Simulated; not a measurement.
Results of a calculation; reference values are marked as such.
Species: Rn4+. Configuration: [Hg] 6p2 (the NIST ground configuration). Level of theory: scalar-relativistic Kohn-Sham, BLYP, spin-polarised, spherical densities, point nucleus; open shells are filled with parallel spins first (spin-orbit coupling, left out, can overturn this in heavy ions) (a radial shooting solver on a logarithmic mesh with Libxc functionals).

Unscreened Slater integrals over Kohn-Sham orbitals (hartree). They are taken over the spin-up orbitals.

| integral | value |
|---|---|
| F0(6p,6p) | 0.43061 |
| F2(6p,6p) | 0.23840 |
| F0(6p,6s) | 0.46489 |
| G1(6p,6s) | 0.29623 |
| F0(6p,5d) | 0.52013 |
| F2(6p,5d) | 0.17898 |
| G1(6p,5d) | 0.061684 |
| G3(6p,5d) | 0.056472 |
| F0(6p,5p) | 0.53446 |
| F2(6p,5p) | 0.14753 |
| G0(6p,5p) | 0.026229 |
| G2(6p,5p) | 0.036063 |
| F0(6s,6s) | 0.51428 |
| F0(6s,5d) | 0.60229 |
| G2(6s,5d) | 0.11740 |
| F0(6s,5p) | 0.62396 |
| G1(6s,5p) | 0.053598 |
| F0(5d,5d) | 0.84283 |
| F2(5d,5d) | 0.44574 |
| F4(5d,5d) | 0.30106 |
| F0(5d,5p) | 0.92151 |
| F2(5d,5p) | 0.47582 |
| G1(5d,5p) | 0.58744 |
| G3(5d,5p) | 0.36839 |
| F0(5p,5p) | 1.0329 |
| F2(5p,5p) | 0.55798 |

Derived for the open shells (J is the average intra-shell exchange parameter used in DFT+U). 6p: J = F2/5 = 0.04768 hartree.

Time and hardware: the run behind this needed 0.42 s of wall time on one thread (processor not recorded).
